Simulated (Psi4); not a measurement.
HAlClFO, singlet, at a GFN2-xTB geometry (such geometries of metal compounds can be far from the true shape).

The Psi4 input:
```
memory 2 GB

molecule mol {
0 1
Al    0.165795    0.132861   -0.316248
F     1.808627    0.253154   -0.465768
Cl   -0.667113   -0.575583    1.374743
O    -0.768158    0.604371   -1.578109
H    -0.946783    0.944349   -2.442612
}

set {
  basis cc-pvdz
  reference rhf
  freeze_core true
}

energy('mp3')
print_variables()
```

### Question
Predict the total energy from MP3/cc-pVDZ in Psi4.

### Answer
-877.082799 Ha

### Question
Give the MP2 correlation energy at the level MP3/cc-pVDZ.

### Answer
-0.5640 Eh

### Question
What number of basis functions does MP3/cc-pVDZ give?

### Answer
69

### Question
What is the computed nuclear repulsion energy (MP3/cc-pVDZ)?

### Answer
201.2716 Eh
